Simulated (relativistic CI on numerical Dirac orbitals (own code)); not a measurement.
**Inner-shell lines of Cf⁷²⁺**

Computed by Dirac-Coulomb-Breit CI, KLI orbitals optimised for each configuration, model QED (radiative potential, 1s self-energy scaled to tabulated hydrogen-like ionisation energies), valence Slater integrals scaled by 0.85 (own radial code, finite nucleus).

Configurations in the expansion (outside the closed core 1s2 2s2 3s2 3p6): 2p6.3d8, 2p5.3d9, 2p5.3d8.4s, 2p5.3d8.4d. Levels of other configurations are missing.

The table holds the strongest lines. The upper levels have an inner-shell vacancy. Auger decay, open to those above the ionisation limit, is not computed, and radiative decays to configurations outside the model are missing too. Absolute energies can be off by a few tenths of a per cent, and at this charge the scaling can make term splittings too narrow, so close lines can change order. LS names give the leading component, which can be well under half, for lower levels too. Brackets number the levels in order of energy.

| E (eV) | Upper | Lower | A (s⁻¹) | gA (s⁻¹) |
| --- | --- | --- | --- | --- |
| 15953.3 | 2p5.3d9 1D°_2 [11] | 2p6.3d8 1D_2 [2] | 4.26e+15 | 2.13e+16 |
| 15953.7 | 2p5.3d9 3F°_4 [10] | 2p6.3d8 3F_4 [1] | 1.84e+15 | 1.65e+16 |
| 15967.1 | 2p5.3d9 3F°_3 [15] | 2p6.3d8 1G_4 [6] | 4.65e+15 | 3.26e+16 |
| 15976.4 | 2p5.3d9 3P°_1 [16] | 2p6.3d8 3P_2 [5] | 3.86e+15 | 1.16e+16 |
| 15976.6 | 2p5.3d9 3D°_2 [14] | 2p6.3d8 3F_3 [4] | 4.06e+15 | 2.03e+16 |
| 15978.5 | 2p5.3d9 3D°_3 [12] | 2p6.3d8 3F_4 [1] | 6.80e+15 | 4.76e+16 |
| 15983.6 | 2p5.3d9 1P°_1 [13] | 2p6.3d8 1D_2 [2] | 3.36e+15 | 1.01e+16 |
| 20169.4 | 2p5.3d8.4d 3F°_4 [127] | 2p6.3d8 3F_4 [1] | 8.84e+14 | 7.95e+15 |
| 20177.5 | 2p5.3d8.4d 3D°_3 [131] | 2p6.3d8 3F_4 [1] | 1.13e+15 | 7.92e+15 |
| 20190.6 | 2p5.3d8.4d 1F°_3 [265] | 2p6.3d8 1G_4 [6] | 1.13e+15 | 7.93e+15 |
| 20195.2 | 2p5.3d8.4d 1H°_5 [270] | 2p6.3d8 1G_4 [6] | 1.06e+15 | 1.17e+16 |
| 20196.1 | 2p5.3d8.4d 3D°_3 [148] | 2p6.3d8 1D_2 [2] | 1.47e+15 | 1.03e+16 |
| 20197.4 | 2p5.3d8.4d 1G°_4 [272] | 2p6.3d8 1G_4 [6] | 1.48e+15 | 1.33e+16 |
| 20199.7 | 2p5.3d8.4d 3D°_3 [271] | 2p6.3d8 3P_2 [5] | 1.20e+15 | 8.41e+15 |
| 20200.9 | 2p5.3d8.4d 3G°_5 [142] | 2p6.3d8 3F_4 [1] | 1.02e+15 | 1.12e+16 |
| 20203.9 | 2p5.3d8.4d 3F°_3 [260] | 2p6.3d8 3F_3 [4] | 1.14e+15 | 7.99e+15 |
| 20204.9 | 2p5.3d8.4d 3F°_2 [322] | 2p6.3d8 3F_2 [8] | 2.14e+15 | 1.07e+16 |
| 20206.5 | 2p5.3d8.4d 3G°_3 [323] | 2p6.3d8 3F_2 [8] | 2.14e+15 | 1.50e+16 |
| 20211.0 | 2p5.3d8.4d 3H°_5 [280] | 2p6.3d8 1G_4 [6] | 8.67e+14 | 9.54e+15 |
| 20944.3 | 2p5.3d9 3P°_2 [328] | 2p6.3d8 3P_1 [7] | 2.28e+15 | 1.14e+16 |
| 20949.1 | 2p5.3d9 3F°_3 [329] | 2p6.3d8 1G_4 [6] | 4.92e+15 | 3.44e+16 |
| 20951.9 | 2p5.3d9 3P°_2 [328] | 2p6.3d8 3P_2 [5] | 2.94e+15 | 1.47e+16 |
| 20956.6 | 2p5.3d9 3F°_2 [330] | 2p6.3d8 3F_2 [8] | 3.79e+15 | 1.90e+16 |
| 20964.4 | 2p5.3d9 3P°_2 [328] | 2p6.3d8 3F_3 [4] | 2.36e+15 | 1.18e+16 |
| 20965.7 | 2p5.3d9 3F°_3 [329] | 2p6.3d8 3F_3 [4] | 2.09e+15 | 1.47e+16 |
| 20976.1 | 2p5.3d9 3D°_1 [331] | 2p6.3d8 3F_2 [8] | 6.32e+15 | 1.90e+16 |
| 25327.2 | 2p5.3d8.4d 3F°_2 [377] | 2p6.3d8 1D_2 [2] | 1.66e+15 | 8.28e+15 |
| 25327.2 | 2p5.3d8.4d 3D°_3 [369] | 2p6.3d8 3F_4 [1] | 1.51e+15 | 1.06e+16 |
| 25328.8 | 2p5.3d8.4d 3G°_5 [370] | 2p6.3d8 3F_4 [1] | 1.36e+15 | 1.50e+16 |
| 25329.9 | 2p5.3d8.4d 3D°_3 [378] | 2p6.3d8 1D_2 [2] | 1.63e+15 | 1.14e+16 |
| 25330.0 | 2p5.3d8.4d 3F°_4 [371] | 2p6.3d8 3F_4 [1] | 1.54e+15 | 1.39e+16 |
| 25330.5 | 2p5.3d8.4d 3G°_4 [411] | 2p6.3d8 3F_3 [4] | 1.07e+15 | 9.61e+15 |
| 25339.5 | 2p5.3d8.4d 3I°_5 [427] | 2p6.3d8 1G_4 [6] | 1.25e+15 | 1.37e+16 |
| 25347.9 | 2p5.3d8.4d 3G°_4 [431] | 2p6.3d8 1G_4 [6] | 1.02e+15 | 9.19e+15 |
| 25353.6 | 2p5.3d8.4d 3G°_3 [481] | 2p6.3d8 3F_2 [8] | 1.24e+15 | 8.69e+15 |

Run time: the run behind this took 1.2 s on one thread (processor not recorded).
